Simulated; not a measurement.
Species: Eu. Configuration: [Kr] 4d10 4f7 5s1 5p6 6s2 7s1 (not the ground configuration). Method: Dirac Kohn-Sham, PW91, spin-unpolarised, spherical densities, point nucleus; open shells are shared between the two j in proportion to 2j + 1; computed with a radial shooting solver on a logarithmic mesh with Libxc functionals.

Normalised radial functions P(r) = r R(r) (large component), r in bohr:

r           5p3/2    6s1/2
0.004236   0.0088   0.0422
0.005011   0.0119   0.0461
0.005927   0.0160   0.0499
0.007011   0.0215   0.0531
0.008294   0.0286   0.0554
0.009811   0.0377   0.0563
0.01151    0.0488   0.0554
0.01362    0.0631   0.0520
0.01611    0.0807   0.0455
0.01906    0.1014   0.0352
0.02255    0.1251   0.0208
0.02667    0.1507   0.0024
0.03155    0.1762  -0.0194
0.03732    0.1986  -0.0429
0.04415    0.2131  -0.0652
0.05222    0.2140  -0.0824
0.06178    0.1946  -0.0898
0.0725     0.1522  -0.0832
0.08576    0.0796  -0.0592
0.1014    -0.0183  -0.0179
0.12      -0.1301   0.0351
0.142     -0.2341   0.0879
0.1679    -0.3010   0.1239
0.1986    -0.3007   0.1263
0.235     -0.2142   0.0852
0.278     -0.0461   0.0054
0.3288     0.1672  -0.0908
0.3859     0.3539  -0.1649
0.4565     0.4623  -0.1888
0.54       0.4265  -0.1374
0.6388     0.2354  -0.0186
0.7556    -0.0698   0.1299
0.8939    -0.4107   0.2545
1.057     -0.7015   0.3064
1.251     -0.8767   0.2582
1.48      -0.9088   0.1133
1.75      -0.8125  -0.0948
2.07      -0.6354  -0.3144
2.43      -0.4454  -0.4864
2.874     -0.2696  -0.5929
3.4       -0.1417  -0.6083
4.022     -0.0633  -0.5373
4.758     -0.0234  -0.4093
5.628     -0.0069  -0.2692
6.658     -0.0016  -0.1542
7.876     -0.0003  -0.0773
9.316     0.0000  -0.0328
11.02     0.0000  -0.0114
12.93     0.0000  -0.0032
15.3      0.0000  -0.0006
18.1      0.0000  -0.0001
21.41     0.0000  0.0000
25.32     0.0000  0.0000
29.96     0.0000  0.0000

5p3/2: eigenvalue -30.349 eV, 3 radial nodes at r = 0.0985, 0.289, 0.730 bohr, <r> = 1.62 bohr, 90 % of the charge inside 2.36 bohr. 6s1/2: eigenvalue -7.084 eV, 5 radial nodes at r = 0.0272, 0.108, 0.281, 0.653, 1.63 bohr, <r> = 3.63 bohr, 90 % of the charge inside 5.24 bohr.

Timing: the calculation behind this took 0.23 s of wall time on one thread (processor not recorded).
